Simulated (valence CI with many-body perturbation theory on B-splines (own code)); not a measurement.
# Fm⁷⁹⁺: key properties

Level of theory: configuration interaction combined with many-body perturbation theory (CI+MBPT): three valence electrons over a frozen Dirac-Fock core [Ar], radial functions for each j: 7 s, 7 p, 8 d, 6 f, 4 g, 1 h, with the one-electron correlation potential Σ1, the two-electron term Σ2, the three-electron term Σ3, Breit, model QED; selected CI, second order for the rest, scaled by the run's own slope (own B-spline code, finite nucleus).

The last digits are not significant, and no measured levels were compared; by estimate large intervals hold to a few tenths of a per cent, small ones and those within an open d or f shell to about a per cent. Excitations out of the core, of the other parity, are not computed and may begin above about 350 eV (a cautious bound); beyond it only levels of the ground parity were kept, without lifetimes. Only levels of the ground parity were solved; by the run's estimate the other parity begins above the list, which can be wrong where configurations are misplaced.

Levels are named by their leading jj configuration (3d3/2^4 stands for four electrons in 3d with j = 3/2), which in mixed levels can hold well under half, so a name can repeat and another be missing.

Rates and lifetimes use the calculated energies. Strong lines usually hold to 10 to 20 %, long lifetimes can be off by a factor of two.

Task: What is the ground level?

Result: (3d3/2^3) J=3/2, composition 44 % 3d3 2D + 37 % 3d3 4F + 13 % 3d3 2P, g = 0.752.

Task: How well does LS coupling describe the low levels?

Result: Among the lowest 16 levels the leading LS term, summed over configurations, holds 59 % on average. For single configurations the figures are 59 % in LS and 100 % in jj coupling. Terms mix most in the J = 3/2 level at 299.03 eV, where the leading one holds 38 %.

Task: What is the ionisation energy?

Result: 10863 eV; NIST lists 10860 ± 140 eV (theoretical).

Time and hardware: the calculation behind this took 13 s of wall time on one thread of Intel Xeon at 2.3 GHz. The host was shared with other jobs, which can slow a run.
